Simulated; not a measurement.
Geometry (Å), basis def2-TZVPD:
```xyz
3

Al     0.00000     0.00000    -1.72860
O      0.00000     0.00000     0.00000
Al     0.00000     0.00000     1.72860
```

Output of a run of the program:

```
WARN dft: RAYON_NUM_THREADS=1 ignored (pool sized by the plan → 1); use --threads N
Functional definition: wB97X
integrals: 0.06 GiB planned
730 factors; their error is unknown
integrals: 0.10 GiB planned
213 factors; integrals over basis functions are off by at most 2.2e-4 eV
mean field: 0.51 GiB planned
mean field evaluation 1: about -15234.6429 eV, gradient 6.9e1 eV
mean field evaluation 2: about -15214.6019 eV, gradient 1.2e2 eV
mean field evaluation 4: about -15243.2857 eV, gradient 9.0e-1 eV
mean field evaluation 8: about -15243.2888 eV, gradient 3.1e-2 eV
mean field evaluation 16: about -15243.3080 eV, gradient 2.0e-5 eV
mean field -15243.30798904 eV, -560.1812363119 hartree, gradient 2.0e-5 eV, S^2 0.000000; 0 other end points of the search recorded, 0 dependent functions left out
reference -15243.30796242 eV, -560.1812353336 hartree; 17, 17 occupied and 109, 109 virtual orbitals, 730 factors
Total energy: -15243.30796242 eV, -560.1812353336 hartree
```

Problem. Write an input that produces this run.

Solution. One answer among several that fit: 
Input:
```yaml
crystal:
  periodic: [false, false, false]
  atoms:
    - {symbol: Al, position_ang: [-0.00000000, -0.00000000, -1.72860302]}
    - {symbol: O, position_ang: [0.00000000, 0.00000000, 0.00000000]}
    - {symbol: Al, position_ang: [0.00000000, 0.00000000, 1.72860302]}
basis:
  gaussian:
    orbitals: def2-TZVPD
hamiltonian:
  xc: {name: wB97X}
```
